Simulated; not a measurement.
Input (CCSD(T)/6-31G*):

Input:
```yaml
crystal:
  periodic: [false, false, false]
  atoms:
    - {symbol: C, position_ang: [-1.50511922, -1.16182262, -0.60711457]}
    - {symbol: C, position_ang: [-1.05385231, 0.29549713, -0.39746207]}
    - {symbol: C, position_ang: [-2.26096424, 1.24245170, -0.46536471]}
    - {symbol: C, position_ang: [-0.31192031, 0.45872415, 0.88690108]}
    - {symbol: C, position_ang: [1.17387770, 0.61369362, 0.93121095]}
    - {symbol: C, position_ang: [1.88620200, -0.64841742, 0.50936256]}
    - {symbol: C, position_ang: [2.61184473, -0.77819012, -0.59405606]}
    - {symbol: H, position_ang: [-0.65050090, -1.83839045, -0.61166972]}
    - {symbol: H, position_ang: [-2.03508040, -1.27016876, -1.55689935]}
    - {symbol: H, position_ang: [-2.18129826, -1.47219567, 0.19335017]}
    - {symbol: H, position_ang: [-0.37257086, 0.54927699, -1.21722643]}
    - {symbol: H, position_ang: [-2.96337346, 1.02674982, 0.34386075]}
    - {symbol: H, position_ang: [-1.95192890, 2.28454016, -0.37109740]}
    - {symbol: H, position_ang: [-2.79467310, 1.12683054, -1.41158712]}
    - {symbol: H, position_ang: [-0.86033761, 0.31827014, 1.81266362]}
    - {symbol: H, position_ang: [1.48813928, 1.42590519, 0.26407860]}
    - {symbol: H, position_ang: [1.48902620, 0.88569388, 1.94259588]}
    - {symbol: H, position_ang: [1.74539540, -1.50639221, 1.16101318]}
    - {symbol: H, position_ang: [2.76520113, 0.05509250, -1.27085017]}
    - {symbol: H, position_ang: [3.08159129, -1.71683076, -0.85909487]}
basis:
  gaussian:
    orbitals: 6-31G*
magnetization: {spin_polarized: true, initial_magnetization: 1}
correlation: {method: ccsd_t, electrons: outside_noble_gas}
```

Output:

```
Functional definition: HF
integrals: 0.50 GiB planned
1425 factors; integrals over basis functions are off by at most 7.6e-4 eV
0.61 GiB of device memory are held for the factors and their scratch space
mean field: 0.77 GiB planned
mean field evaluation 1: about -7413.0781 eV, gradient 2.5e1 eV
mean field evaluation 2: about -7413.0802 eV, gradient 2.5e1 eV
mean field evaluation 4: about -7417.1979 eV, gradient 3.0e0 eV
mean field evaluation 8: about -7417.2784 eV, gradient 4.7e-2 eV
mean field evaluation 16: about -7416.7905 eV, gradient 7.9e0 eV
mean field evaluation 32: about -7417.2781 eV, gradient 2.9e-3 eV
mean field -7417.27812913 eV, -272.5799436340 hartree, gradient 2.5e-6 eV, S^2 0.767988; 3 other end points of the search recorded, 0 dependent functions left out
7 core orbitals not correlated
reference -7417.27812913 eV, -272.5799436340 hartree; 21, 20 occupied and 103, 104 virtual orbitals, 1425 factors
second order -24.05217120 eV of doubles, -0.00000000 eV of singles
coupled cluster: 3.58 GiB planned
cycle   1  -25.43130077 eV  change    -1.4e0 eV  update   1.1e-1
cycle   2  -26.20596102 eV  change   -7.7e-1 eV  update   3.5e-2
cycle   3  -26.34951093 eV  change   -1.4e-1 eV  update   1.5e-2
cycle   4  -26.35411864 eV  change   -4.6e-3 eV  update   5.5e-3
cycle   5  -26.35416469 eV  change   -4.6e-5 eV  update   2.6e-3
cycle   6  -26.35385205 eV  change    3.1e-4 eV  update   1.2e-3
cycle   7  -26.35385288 eV  change   -8.3e-7 eV  update   5.4e-4
cycle   8  -26.35396725 eV  change   -1.1e-4 eV  update   2.4e-4
cycle   9  -26.35394683 eV  change    2.0e-5 eV  update   8.4e-5
cycle  10  -26.35393013 eV  change    1.7e-5 eV  update   3.6e-5
perturbative correction -0.85451249 eV, -0.0314027549 hartree
Total energy: -7444.48657176 eV, -273.5798354579 hartree
```

It need not be the lowest isomer of its formula.
